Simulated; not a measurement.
Consider the ligand exchange at the Al–C bond: `C[CH2][AlH2]` + `NC(O)=S` → `NC(=S)[O][AlH2]` + ethane.

Computed with an electronic-structure code on PBE0-D4/def2-TZVP structures; ΔE is electronic, products minus reactants. CCSD(T)/CBS adds triple-zeta CCSD(T) − MP2 to the extrapolated MP2 energy (def2 sets, frozen cores). This one scheme is used for every species. Functionals use def2-TZVPP. B3LYP here is the variant with VWN-RPA as its local correlation; programs differ in this. One conformer a species, not always the lowest.

`C[CH2][AlH2]`:

Cartesian coordinates in Å:
```
C -1.277 -0.037 -0.381
C 0.221 0.198 -0.567
Al 1.370 -0.136 0.984
H -1.845 0.173 -1.293
H -1.690 0.596 0.409
H -1.492 -1.070 -0.097
H 0.409 1.231 -0.893
H 0.606 -0.414 -1.395
H 2.943 0.076 0.863
H 0.754 -0.617 2.371
```

`NC(O)=S`:

Cartesian coordinates in Å:
```
N -1.014 -0.209 0.129
C 0.313 -0.124 0.022
O 0.686 1.090 -0.397
S 1.383 -1.331 0.354
H -1.421 -1.073 0.434
H -1.598 0.578 -0.095
H 1.651 1.069 -0.447
```

`NC(=S)[O][AlH2]`:

Cartesian coordinates in Å:
```
N -1.299 0.591 0.241
C -0.939 -0.556 -0.367
S -2.025 -1.606 -1.013
O 0.369 -0.773 -0.405
Al 1.858 -0.089 0.070
H -0.621 1.222 0.633
H -2.277 0.809 0.301
H 3.153 -0.894 -0.295
H 1.780 1.296 0.834
```

`CC`:

```xyz
8

C     0.170   -0.724   -0.153
C    -0.170    0.724    0.153
H     0.242   -0.897   -1.230
H     1.127   -1.011    0.289
H    -0.590   -1.404    0.239
H    -0.242    0.897    1.230
H    -1.127    1.011   -0.290
H     0.590    1.404   -0.239
```

```json
{"level": "r2SCAN-D4", "ΔE (kJ/mol)": "-125.4", "difference from CCSD(T)/CBS": "1.9"}
{"level": "B3LYP-D4", "ΔE (kJ/mol)": "-131.2", "difference from CCSD(T)/CBS": "-3.9"}
{"level": "ωB97X-V", "ΔE (kJ/mol)": "-123.2", "difference from CCSD(T)/CBS": "4.1"}
{"level": "PBE", "ΔE (kJ/mol)": "-114.7", "difference from CCSD(T)/CBS": "12.6"}
{"level": "HF/def2-TZVPP", "ΔE (kJ/mol)": "-138.2", "difference from CCSD(T)/CBS": "-10.9"}
{"level": "MP2/def2-TZVPP", "ΔE (kJ/mol)": "-128.6", "difference from CCSD(T)/CBS": "-1.3"}
{"level": "CCSD(T)/def2-TZVPP", "ΔE (kJ/mol)": "-127.2", "difference from CCSD(T)/CBS": "0.1"}
{"level": "HF/CBS(def2)", "ΔE (kJ/mol)": "-140.5", "difference from CCSD(T)/CBS": "-13.2"}
{"level": "MP2/CBS(def2)", "ΔE (kJ/mol)": "-128.7", "difference from CCSD(T)/CBS": "-1.4"}
{"level": "CCSD/CBS(def2)", "ΔE (kJ/mol)": "-128.5", "difference from CCSD(T)/CBS": "-1.2"}
{"level": "CCSD(T)/CBS", "ΔE (kJ/mol)": "-127.3", "difference from CCSD(T)/CBS": "0"}
```

Largest T1 diagnostic among the species: 0.017.

In def2-TZVPP, CCSD(T) changes the Hartree–Fock value by +11.0 kJ/mol (the triples alone add +1.1 kJ/mol) and MP2 changes it by +9.7 kJ/mol.

CCSD(T)/CBS has its own doubt, a few kJ/mol and more with outer-core shells, so smaller differences from it don't rank the levels.

Wall-clock times of runs on species here (7 to 10 atoms): PBE0-D4/def2-TZVPP single point (4 runs), 0.65 to 2.6 s each on 2 to 4 threads; B3LYP-D4/def2-TZVPP single point (4 runs), 0.9 to 3.1 s each on 2 to 4 threads; r2SCAN-D4/def2-TZVPP single point (4 runs), 1.1 to 4.4 s each on 2 to 4 threads; PBE0-D4/def2-TZVP relaxation (4 runs), 2.7 to 44 s each on 2 to 4 threads; CCSD(T)/def2-TZVPP single point (4 runs), 6 to 66 s each on 2 to 4 threads; PBE0-D4/def2-TZVP vibrational analysis (3 runs), 20 to 78 s each on 2 threads. They ran on Arm Neoverse V1 or Arm Neoverse V2 (where recorded). Some hosts were shared, and the program was a development build.
